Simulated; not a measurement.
Results of a calculation; reference values are marked as such.
All-electron atom: Tb VI in [Kr] 4d10 4f7 5s2 5p5. Level of theory: scalar-relativistic Kohn-Sham, LDA (Slater exchange, Perdew-Wang correlation), spin-polarised, spherical densities, finite nucleus; open shells are filled with parallel spins first (spin-orbit coupling, left out, can overturn this in heavy ions); Fermi nuclear charge, rms radius 5.06 fm (a radial shooting solver on a logarithmic mesh with Libxc functionals).

Normalised radial functions P(r) = r R(r), r in bohr:

| r | 4d down | 5s up | 4f down |
|---|---|---|---|
| 0.002747 | 0.0002 | 0.1030 | 0.0000 |
| 0.003172 | 0.0002 | 0.1132 | 0.0000 |
| 0.003664 | 0.0003 | 0.1237 | 0.0000 |
| 0.004197 | 0.0005 | 0.1338 | 0.0000 |
| 0.004847 | 0.0007 | 0.1443 | 0.0000 |
| 0.005598 | 0.0011 | 0.1541 | 0.0000 |
| 0.006414 | 0.0015 | 0.1624 | 0.0000 |
| 0.007407 | 0.0023 | 0.1694 | 0.0000 |
| 0.008554 | 0.0034 | 0.1738 | 0.0000 |
| 0.009879 | 0.0050 | 0.1746 | 0.0000 |
| 0.01132 | 0.0071 | 0.1710 | 0.0001 |
| 0.01307 | 0.0104 | 0.1614 | 0.0001 |
| 0.0151 | 0.0152 | 0.1446 | 0.0002 |
| 0.0173 | 0.0216 | 0.1211 | 0.0003 |
| 0.01997 | 0.0310 | 0.0874 | 0.0005 |
| 0.02307 | 0.0443 | 0.0443 | 0.0008 |
| 0.02643 | 0.0615 | -0.0045 | 0.0012 |
| 0.03052 | 0.0862 | -0.0631 | 0.0020 |
| 0.03525 | 0.1193 | -0.1252 | 0.0034 |
| 0.04071 | 0.1629 | -0.1857 | 0.0055 |
| 0.04664 | 0.2153 | -0.2345 | 0.0087 |
| 0.05386 | 0.2840 | -0.2691 | 0.0139 |
| 0.0622 | 0.3665 | -0.2765 | 0.0218 |
| 0.07127 | 0.4558 | -0.2509 | 0.0331 |
| 0.0823 | 0.5578 | -0.1843 | 0.0507 |
| 0.09505 | 0.6592 | -0.0781 | 0.0762 |
| 0.1089 | 0.7427 | 0.0497 | 0.1098 |
| 0.1258 | 0.8015 | 0.1950 | 0.1583 |
| 0.1452 | 0.8096 | 0.3215 | 0.2228 |
| 0.1677 | 0.7461 | 0.3952 | 0.3055 |
| 0.1922 | 0.6059 | 0.3885 | 0.4011 |
| 0.2219 | 0.3666 | 0.2848 | 0.5194 |
| 0.2563 | 0.0433 | 0.0892 | 0.6507 |
| 0.2937 | -0.3135 | -0.1467 | 0.7795 |
| 0.3391 | -0.7022 | -0.3908 | 0.9098 |
| 0.3917 | -1.0472 | -0.5564 | 1.0208 |
| 0.4487 | -1.2845 | -0.5835 | 1.0959 |
| 0.5182 | -1.4066 | -0.4473 | 1.1345 |
| 0.5985 | -1.3864 | -0.1592 | 1.1265 |
| 0.6912 | -1.2435 | 0.2187 | 1.0738 |
| 0.7919 | -1.0331 | 0.5796 | 0.9893 |
| 0.9145 | -0.7779 | 0.8843 | 0.8727 |
| 1.056 | -0.5339 | 1.0508 | 0.7393 |
| 1.21 | -0.3419 | 1.0635 | 0.6081 |
| 1.397 | -0.1921 | 0.9448 | 0.4726 |
| 1.614 | -0.0958 | 0.7408 | 0.3485 |
| 1.849 | -0.0439 | 0.5249 | 0.2470 |
| 2.135 | -0.0166 | 0.3206 | 0.1598 |
| 2.466 | -0.0052 | 0.1696 | 0.0948 |
| 2.848 | -0.0014 | 0.0765 | 0.0507 |
| 3.263 | -0.0003 | 0.0306 | 0.0250 |
| 3.768 | 0.0000 | 0.0095 | 0.0103 |
| 4.352 | 0.0000 | 0.0024 | 0.0036 |
| 4.986 | 0.0000 | 0.0005 | 0.0011 |
| 5.758 | 0.0000 | 0.0001 | 0.0003 |

4d down: eigenvalue -213.26 eV, 1 radial node at r = 0.261 bohr, <r> = 0.619 bohr, 90 % of the charge inside 0.929 bohr. 5s up: eigenvalue -110.57 eV, 4 radial nodes at r = 0.0261, 0.104, 0.270, 0.637 bohr, <r> = 1.25 bohr, 90 % of the charge inside 1.78 bohr. 4f down (empty): eigenvalue -67.452 eV, 0 radial nodes, <r> = 0.781 bohr, 90 % of the charge inside 1.31 bohr.

The run behind this took 0.25 s (wall time) on one thread (processor not recorded).
